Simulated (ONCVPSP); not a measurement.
# Po: ONCV pseudisation with PBE, non-relativistic reference atom.

```json
{"Element": "polonium (Po)", "Generator": "ONCVPSP 4.0.1", "Type": "optimised norm-conserving Vanderbilt (ONCV)", "Functional": "PBE", "Relativity": "non-relativistic", "Frozen core": "[Kr] 4d10 4f14", "Valence charge": "24", "Reference configuration": "5s2 5p6 5d10 6s2 6p4", "Partial waves": "5s+6s: rc 1.55 bohr, ncon 4, nbas 7, qcut 7 1/bohr, 2 projectors; 5p+6p: rc 1.45 bohr, ncon 4, nbas 8, qcut 10.2 1/bohr, 2 projectors; 5d: rc 1.45 bohr, ncon 3, nbas 7, qcut 10.2 1/bohr, local", "Local potential": "the d channel", "Core correction": "none"}
```

Q: Estimate the cutoffs (Ha) at which the residual kinetic energy of the hardest occupied pseudo-wave falls to 1 and 0.1 mHa per electron.

A: 34 Ha and 41 Ha.

Q: What does a ghost test show?

A: No bound ghost flagged; no localised positive-energy state flagged.

Q: Tests: 5s2 5p6 5d10 6s2 6p3; 5s2 5p6 5d10 6s2 6p2; 5s2 5p6 5d10 6s2 6p1; 5s2 5p5 5d10 6s2 6p4. Which has the largest error in its energy relative to the reference configuration, and how large is it?

A: 5s2 5p5 5d10 6s2 6p4, with -19 meV (all-electron minus pseudo) on +107.02 eV.

The ONCVPSP run behind this needed 4.3 s (wall time) on one thread (processor not recorded).
